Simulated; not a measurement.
`C[N](C)[Zn][Cl]` + H–F → `[F][Zn][Cl]` + `CNC` at 500 K and 1 bar (ligand exchange at a Zn–N bond).

Isolated molecules relaxed with PBE0-D4/def2-TZVP; ΔE leaves out vibrations. CCSD(T)/CBS is the MP2 limit (def2-TZVPP, def2-QZVPP) plus CCSD(T) − MP2 in def2-TZVPP, frozen cores. This one scheme is used for every species. Scalar relativity is left out up to krypton. Each species was taken in one conformer, which may not be the lowest.

| species | CCSD(T)/CBS energy (Eh) | H − E (kJ/mol) | S (J/(mol·K)) |
| --- | --- | --- | --- |
| `C[N](C)[Zn][Cl]` | -2372.62212 | 263.7 | 430.1 |
| H–F | -100.39570 | 39.4 | 188.7 |
| `[F][Zn][Cl]` | -2338.03728 | 33.1 | 300.1 |
| `CNC` | -135.00321 | 273.8 | 313.8 |

H − E and S are ideal-gas, rigid-rotor, harmonic terms from PBE0-D4/def2-TZVP, for one conformer and one mirror image of each species. 1 Eh = 2625.50 kJ/mol, R = 8.31446 J/(mol·K).

By hand: ΔE, ΔH, ΔS and ΔG.

ΔE = (-2338.03728) + (-135.00321) − (-2372.62212) − (-100.39570) = -0.02267 Eh = -59.5 kJ/mol. Δ(H − E) = 33.1 + 273.8 − 263.7 − 39.4 = 3.8, so ΔH = -55.7 kJ/mol. ΔS = 300.1 + 313.8 − 430.1 − 188.7 = -4.9 J/(mol·K). ΔG = -55.7 − 500 × (-4.9)/1000 = -53.2 kJ/mol.

By hand: the equilibrium constant, and the temperature at which ΔG would vanish if ΔH and ΔS stayed fixed.

log₁₀ K = −ΔG/(RT ln 10) = 5.6. ΔG = 0 at ΔH/ΔS = 11367 K, far beyond where these terms or the molecules hold.

The number of gas molecules stays the same, so ΔS is small and ΔH decides. A doubt of 5 kJ/mol in ΔE shifts log₁₀ K by 0.5 here. Other conformers and mirror images would add mixing entropy, several J/(mol·K) or more a flexible species. Modes under 60 cm⁻¹, often nearly free rotors, make the harmonic entropy too high. These are equilibria of isolated gas molecules and say nothing of rates. Largest T1 diagnostic: 0.016 (customary marks: 0.02 for closed shells, 0.045 for open ones).

Wall times of runs on species here (2 to 11 atoms): CCSD(T)/def2-QZVPP single point, 0.75 s on 2 threads; PBE0-D4/def2-TZVPP single point (4 runs), 0.15 to 2.5 s each on 2 to 8 threads; PBE0-D4/def2-TZVP relaxation (4 runs), 0.76 to 30 s each on 2 to 8 threads; MP2/def2-QZVPP single point, 12 s on 2 threads; CCSD(T)/def2-TZVPP single point (2 runs), 0.25 to 26 s each on 2 threads; PBE0-D4/def2-TZVP vibrational analysis (4 runs), 1.2 s to 1.9 min each on 2 to 8 threads. They ran on Arm Neoverse V1 or Arm Neoverse V2 (where recorded). Some hosts were shared, and the program was a development build.
